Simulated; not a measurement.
Si₂C₄⁺. Total charge 1; doublet. Geometry PBE-D4/def2-SVP, basis def2-TZVP.

```xyz
6

Si    2.0174    2.8254   -1.3425
Si   -2.0144   -2.8238    1.3505
C     1.0481    1.4695   -0.7010
C    -1.0492   -1.4701    0.6981
C     0.3588    0.5038   -0.2425
C    -0.3608   -0.5048    0.2373
```

```
run  HOMO (eV)  LUMO (eV)
  A      -9.37      -9.24
  B     -10.04      -8.84
  C      -9.64      -9.48
  D      -9.88      -9.45
  E     -10.30      -8.77
  F     -12.31      -6.73
```

LC-ωPBE has ω = 0.4 bohr⁻¹. B3LYP takes the VWN-RPA correlation. The structure comes from a short search, and lower isomers may exist.

HOMO and LUMO are taken over both spins.

Q: The runs used B3LYP, BLYP, LC-ωPBE, PBE, PBE0, r2SCAN. Estimate which is which.

A: A BLYP (0 % exact exchange); B B3LYP (20 % exact exchange); C PBE (0 % exact exchange); D r2SCAN (0 % exact exchange); E PBE0 (25 % exact exchange); F LC-ωPBE (range-separated). Exact exchange lowers occupied and raises empty levels; among semilocal functionals meta-GGAs tend to open the gap a little, and such runs are hard to tell apart. The gap grows from 0.13 eV (BLYP) to 5.58 eV (LC-ωPBE).

Run times: 6 timed runs behind this (inputs of 6 atoms) took 6.5 to 64 s of wall time each (median 18 s), on 4 threads of Arm Neoverse V2. For example: PBE-D4/def2-TZVP single point, 6.5 s; LC-wPBE/def2-TZVP single point, 44 s. Each time covers all that its run computed. The hosts were shared, and the program was a development build.
